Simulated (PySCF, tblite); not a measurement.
Isomers of C5H11PSSi. Calculated harmonic vibrations of the isolated species, GFN2-xTB (tblite), most abundant isotopes, no scaling. The method is semi-empirical: single wavenumbers can be off by several per cent or more. Modes of hydrogen on phosphorus and silicon can be 10 to 20 % off. One conformer each.

Electronic energies: PBE0/pcSseg-1 single points on the GFN2-xTB geometries (PySCF, gas phase).

```tsv
SMILES	electronic energy, lowest = 0 (kcal/mol)
C=CC[P@@]1(=S)C[C@@H]1[SiH3]	34.9
C=C[C@@H]1[C@@H]([SiH3])C[P@@H]1=S	32.6
C[P@]1(=S)CC=C([SiH3])C1	0.0
```

**Question.** How do GFN2-xTB zero-point energies change the relative energies?

**Answer.** 
```tsv
SMILES	ZPE (kcal/mol)	of it from modes above 1550 cm⁻¹	electronic (kcal/mol)	with ZPE, lowest = 0 (kcal/mol)	lowest mode (cm⁻¹)	rings
C[P@]1(=S)CC=C([SiH3])C1	87.2	46.2	0.0	0.0	49	1
C=C[C@@H]1[C@@H]([SiH3])C[P@@H]1=S	86.8	45.4	32.6	32.2	47	1
C=CC[P@@]1(=S)C[C@@H]1[SiH3]	86.8	46.9	34.9	34.5	36	1
```

The zero-point energies span 0.4 kcal/mol, from `C=C[C@@H]1[C@@H]([SiH3])C[P@@H]1=S` to `C[P@]1(=S)CC=C([SiH3])C1`. The order is unchanged.

**Question.** And how do the electronic energies of GFN2-xTB itself compare?

**Answer.** `C[P@]1(=S)CC=C([SiH3])C1` 0.0; `C=C[C@@H]1[C@@H]([SiH3])C[P@@H]1=S` 21.8; `C=CC[P@@]1(=S)C[C@@H]1[SiH3]` 38.6 kcal/mol, lowest = 0. Against the energies above, taken from the same isomer `C[P@]1(=S)CC=C([SiH3])C1`, the largest difference is 10.8 kcal/mol.

**Question.** What do entropy and thermal enthalpy add at 298.15 K and 1 bar (rigid rotor, harmonic oscillator, one conformer each)?

**Answer.** 
| SMILES | point group | symmetry number | S (cal/(mol K)) | H − H(0) (kcal/mol) | ZPE + H − H(0) − TS (kcal/mol) |
| --- | --- | --- | --- | --- | --- |
| C[P@]1(=S)CC=C([SiH3])C1 | C1 | 1 | 103.5 | 7.59 | 63.9 |
| C=C[C@@H]1[C@@H]([SiH3])C[P@@H]1=S | C1 | 1 | 103.5 | 7.41 | 63.3 |
| C=CC[P@@]1(=S)C[C@@H]1[SiH3] | C1 | 1 | 108.4 | 7.93 | 62.4 |

Wall-clock times with 19 atoms in the input, where recorded: PBE0/pcSseg-1 NMR shielding in PySCF (3 runs), 43 to 90 s each. They ran on one thread of Arm Neoverse N1 (where recorded). The times give a sense of scale. Some hosts were shared with other jobs, which can slow a run.
